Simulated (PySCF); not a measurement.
# Removing the step error of a finite difference

System: C3H10O2Si2, singlet, at a GFN2-xTB geometry, atoms displaced at random by about 0.08 Å a coordinate. Level: PySCF with R2SCAN/STO-3G, gradient. Sums are taken with unrounded values, so a last digit can differ.

Central differences of the energy along z of atom 13 gave a gradient component of -0.012399 Eh/bohr at step 0.05 and -0.012654 Eh/bohr at step 0.2 (atomic units).

Task: Extrapolate to zero step.

Result: The leading error of a symmetric difference goes as h², so A(h) = A0 + c h². Then c = (-0.012654 - (-0.012399))/(0.2² - 0.05²) = -0.00682 (atomic units) and A0 = -0.012399 - c × 0.05² = -0.012382 Eh/bohr. The analytic value from the same program and level (with grid response) is -0.012381 Eh/bohr: the smaller step missed it by -0.000017, the extrapolation by 0.000000.
